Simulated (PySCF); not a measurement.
C4H4OSe. Atoms are numbered in the order given.

```xyz
10

C      2.0089     1.1255     0.0000
C      0.7848     0.5902     0.0000
Se     0.0421    -1.1933     0.0000
C     -1.5111     0.0668     0.0000
C     -0.5535     1.2693     0.0000
O     -0.8195     2.4399     0.0000
H      2.1034     2.2157     0.0000
H      2.9201     0.5235     0.0000
H     -2.1366     0.0022     0.9018
H     -2.1366     0.0022    -0.9018
```
Charge 0, spin multiplicity 1.

Geometry: B3LYP-D3(BJ)/def2-SVP. This is a generated structure with no PubChem entry under its InChIKey; it may be hypothetical.

These are r2SCAN/def2-TZVP in PySCF values and carry that method's errors.

ESP charges are fitted to the potential on shells at 1.4 to 2.0 van der Waals radii. Atomic charges (e):

```json
[
 {"atom": "C1", "IAO": "-0.31", "meta-Löwdin": "-0.25", "Löwdin": "-0.16", "ESP fit": "-0.52", "Mulliken": "-0.28"},
 {"atom": "C2", "IAO": "[?]", "meta-Löwdin": "-0.13", "Löwdin": "-0.34", "ESP fit": "0.00", "Mulliken": "-0.07"},
 {"atom": "Se3", "IAO": "0.16", "meta-Löwdin": "0.13", "Löwdin": "0.48", "ESP fit": "-0.01", "Mulliken": "0.04"},
 {"atom": "C4", "IAO": "[?]", "meta-Löwdin": "-0.33", "Löwdin": "-0.32", "ESP fit": "-0.62", "Mulliken": "-0.22"},
 {"atom": "C5", "IAO": "0.39", "meta-Löwdin": "0.38", "Löwdin": "-0.36", "ESP fit": "0.59", "Mulliken": "0.23"},
 {"atom": "O6", "IAO": "[?]", "meta-Löwdin": "-0.37", "Löwdin": "0.17", "ESP fit": "-0.42", "Mulliken": "-0.28"},
 {"atom": "H7", "IAO": "[?]", "meta-Löwdin": "0.15", "Löwdin": "0.14", "ESP fit": "0.22", "Mulliken": "0.16"},
 {"atom": "H8", "IAO": "[?]", "meta-Löwdin": "0.14", "Löwdin": "0.13", "ESP fit": "0.26", "Mulliken": "0.14"},
 {"atom": "H9", "IAO": "0.18", "meta-Löwdin": "0.15", "Löwdin": "0.13", "ESP fit": "0.25", "Mulliken": "0.14"},
 {"atom": "H10", "IAO": "0.18", "meta-Löwdin": "0.15", "Löwdin": "0.13", "ESP fit": "0.25", "Mulliken": "0.14"}
]
```

Problem. Fill in the missing entries. (Estimate from the structure and the level; the computed values follow.)

Solution. 
- C2, IAO: -0.16
- C4, IAO: -0.42
- O6, IAO: -0.37
- H7, IAO: 0.18
- H8, IAO: 0.17

Problem. Give the Mayer and Wiberg (Löwdin basis) orders of the bonds. (An estimate is asked for; the answer gives what the named calculation found.)

Solution. 
| bond | Mayer | Wiberg |
|---|---|---|
| C1–C2 | 1.72 | 2.05 |
| C2–Se3 | 1.09 | 1.36 |
| Se3–C4 | 1.02 | 1.27 |
| C2–C5 | 0.97 | 1.17 |
| C4–C5 | 0.98 | 1.17 |
| C5–O6 | 2.06 | 2.70 |
| C1–H7 | 0.94 | 0.87 |
| C1–H8 | 0.95 | 0.89 |
| C4–H9 | 0.94 | 0.88 |
| C4–H10 | 0.94 | 0.88 |
